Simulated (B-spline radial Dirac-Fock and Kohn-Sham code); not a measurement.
Photoionisation of seaborgium ions at Cu Kα (8047.8 eV)

Level of theory: independent-particle photoionisation in a Dirac-Hartree-Slater potential with a Latter tail, all multipoles, thresholds from Dirac-Fock ΔSCF; a B-spline atomic structure program. Cross sections in kb; a dash marks an empty subshell or a threshold above the photon energy.

```
 ion      configuration  total  4p3/2  5d3/2   6d3/2   6d5/2      7s
  Sg  [Rn] 5f14 6d4 7s2  181.5   9.15   1.96  0.0635  0.0720  0.0227
 Sg⁺  [Rn] 5f14 6d3 7s2  181.5   9.15   1.96  0.0533  0.0625  0.0271
Sg⁵⁺      [Rn] 5f14 6d1  181.4   9.15   1.96  0.0248  0.0310       –
Sg⁶⁺          [Rn] 5f14  181.4   9.15   1.96       –       –       –
```

Values without a named source are computed, but for edge energies of neutral atoms, which are taken from tables.
